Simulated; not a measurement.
All-electron atom: Sg2+ in [Rn] 5f14 6d(up 3, down 0) 7s(up 0.5, down 0.5) (fractional occupations, a model configuration).

Method: scalar-relativistic Kohn-Sham, PBE, spin-polarised, spherical densities, finite nucleus; Fermi nuclear charge, rms radius 5.97 fm (estimated from 0.836 A^(1/3) + 0.57 fm); computed with a radial shooting solver on a logarithmic mesh with Libxc functionals.

Energy parts (hartree):
total: -40453.5124
kinetic: 51248.2943
electron-nucleus: -105693.3485
Hartree: 14605.2315
exchange-correlation: -613.6897

Orbitals (lengths in bohr, moments of r in powers of bohr; r(max) is where P^2 peaks):
orbital  occ.  eigenvalue (hartree)      <r^2>    r(max)
1s down     1             -6090.052  0.0001702  0.006076
1s up       1             -6090.051  0.0001702  0.006076
2s up       1             -1207.687   0.002493   0.03813
2s down     1             -1207.685   0.002493   0.03813
2p up       3             -941.5363   0.002455   0.03432
2p down     3             -941.5340   0.002455   0.03432
3s up       1             -318.8493    0.01609    0.1094
3s down     1             -318.8487    0.01609    0.1094
3p up       3             -247.1787    0.01853    0.1161
3p down     3             -247.1780    0.01853    0.1161
3d up       5             -198.3690    0.01569   0.09577
3d down     5             -198.3674    0.01569   0.09577
4s up       1             -88.43348    0.07227    0.2424
4s down     1             -88.43157    0.07227    0.2424
4p up       3             -65.17723    0.08872    0.2667
4p down     3             -65.17552    0.08872    0.2667
4d up       5             -46.57543    0.09568    0.2692
4d down     5             -46.57335    0.09568    0.2692
4f up       7             -28.51467    0.08818    0.2283
4f down     7             -28.51275    0.08818    0.2283
5s up       1             -21.93616     0.2861    0.4875
5s down     1             -21.93137     0.2862    0.4875
5p up       3             -14.33870     0.3767    0.5516
5p down     3             -14.33476     0.3767    0.5517
5d up       5              -7.76913     0.4965    0.6103
5d down     5              -7.76538     0.4961    0.6104
6s up       1              -4.00307      1.307    0.9987
6s down     1              -3.97708      1.294    0.9966
6p up       3              -2.16341      2.097     1.220
6p down     3              -2.11074      2.065     1.213
5f up       7              -1.76210     0.8853    0.7033
5f down     7              -1.74919     0.8709    0.7029
7s up     0.5              -0.82523      7.757     2.370
6d up       3              -0.77053      4.814     1.686
7s down   0.5              -0.76133      8.124     2.397
6d down     0              -0.69732      4.965     1.673

The highest occupied level is 7s down at -20.717 eV. Spin moment in Bohr magnetons: 3. The spin density at the nucleus is -53.46 e/bohr^3 (1s -0.16, 2s -4.41, 3s 1.67, 4s 2.53, 5s 1.10, 6s -89.48, 7s 35.27). The electron density at the nucleus is 2.341e+07 e/bohr^3 (large components only). The density falls to 0.001 e/bohr^3 at r = 4.07 bohr.

Time and hardware: the calculation behind this took 0.37 s of wall time on one thread (processor not recorded).
